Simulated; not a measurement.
Computed with an electronic-structure code on PBE0-D4/def2-TZVP structures; ΔE is electronic, products minus reactants. CBS: MP2 limit from def2 TZ/QZ plus the TZ coupled-cluster correction, frozen cores. DFT in def2-TZVPP. B3LYP here is the variant with VWN-RPA as its local correlation; programs differ in this. One conformer a species, not always the lowest.

Consider the formal exchange of groups at the Si–C bond: `O/C(=C\F)[SiH2]F` + `C[SiH](O)F` → `C[SiH](F)[SiH2]F` + `OC(O)=CF`.

`O/C(=C\F)[SiH2]F`:

Z-matrix (Å, degrees):
```
Si
F 1 1.600
C 1 1.862 2 106.7
H 1 1.481 2 108.6 3 -119.8
H 1 1.481 2 108.6 3 119.8
C 3 1.329 1 121.1 2 -0.0
O 3 1.361 1 115.4 2 180.0
F 6 1.348 3 120.1 1 -180.0
H 6 1.080 3 125.7 1 0.0
H 7 0.965 3 109.1 1 180.0
```

`C[SiH](O)F`:

Cartesian coordinates in Å:
```
C 0.999 -0.308 0.491
Si -0.743 -0.156 -0.113
O -1.131 1.361 -0.581
F -0.903 -1.161 -1.350
H 1.211 -1.335 0.797
H 1.167 0.345 1.351
H 1.717 -0.038 -0.289
H -1.756 -0.525 0.896
H -0.560 1.816 -1.201
```

`C[SiH](F)[SiH2]F`:

Z-matrix (Å, degrees):
```
C
Si 1 1.858
H 1 1.094 2 109.7
H 1 1.092 2 111.3 3 119.6
H 1 1.093 2 110.9 3 -119.5
F 2 1.611 1 109.4 3 -179.5
Si 2 2.356 1 112.1 3 -61.1
H 2 1.488 1 110.5 3 62.9
F 7 1.611 2 107.7 1 57.6
H 7 1.486 2 112.9 1 176.5
H 7 1.488 2 111.8 1 -60.4
```

`OC(O)=CF`:

Cartesian coordinates in Å:
```
O 0.363 1.182 -0.635
C -0.237 0.069 -0.169
O -1.510 -0.049 -0.567
C 0.363 -0.845 0.587
F 1.682 -0.668 0.864
H 1.258 1.217 -0.276
H -1.832 0.830 -0.795
H -0.088 -1.734 0.991
```

| level | ΔE (eV) | difference from CCSD(T)/CBS |
| --- | --- | --- |
| PBE-D4 | 1.72 | -0.36 |
| PBE0-D4 | 1.79 | -0.29 |
| B3LYP-D4 | 1.94 | -0.14 |
| ωB97X-V | 1.90 | -0.18 |
| PBE | 1.71 | -0.37 |
| r2SCAN | 1.94 | -0.14 |
| B3LYP | 1.93 | -0.15 |
| HF/def2-TZVPP | 2.07 | -0.01 |
| MP2/def2-TZVPP | 2.18 | 0.10 |
| SCS-MP2/def2-TZVPP | 2.15 | 0.07 |
| CCSD(T)/def2-TZVPP | 2.05 | -0.03 |
| HF/def2-QZVPP | 2.09 | 0.01 |
| MP2/def2-QZVPP | 2.21 | 0.13 |
| HF/CBS(def2) | 2.09 | 0.01 |
| MP2/CBS(def2) | 2.21 | 0.13 |
| CCSD/CBS(def2) | 2.09 | 0.01 |
| CCSD(T)/CBS | 2.08 | 0 |

Largest T1 diagnostic among the species: 0.013.

From PBE to PBE0 (25 % exact exchange), in def2-TZVPP and without D4, ΔE moves by +0.07 eV.

CCSD(T)/CBS has its own doubt, a few kJ/mol and more with outer-core shells, so smaller differences from it don't rank the levels.

Wall-clock times of runs on species here (8 to 11 atoms): PBE-D4/def2-TZVPP single point (4 runs), 1.4 to 2.5 s each; PBE0-D4/def2-TZVPP single point (4 runs), 1.6 to 2.9 s each; wB97X-V/def2-TZVPP single point (4 runs), 4 to 8 s each; MP2/def2-QZVPP single point (4 runs), 12 to 20 s each; CCSD(T)/def2-TZVPP single point (4 runs), 53 s to 3.1 min each; PBE0-D4/def2-TZVP vibrational analysis (3 runs), 64 s to 2.2 min each. They ran on 2 to 4 threads of various Arm Neoverse and Intel Xeon processors (where recorded). Some hosts were shared, so the times are rough. The program was a development build.
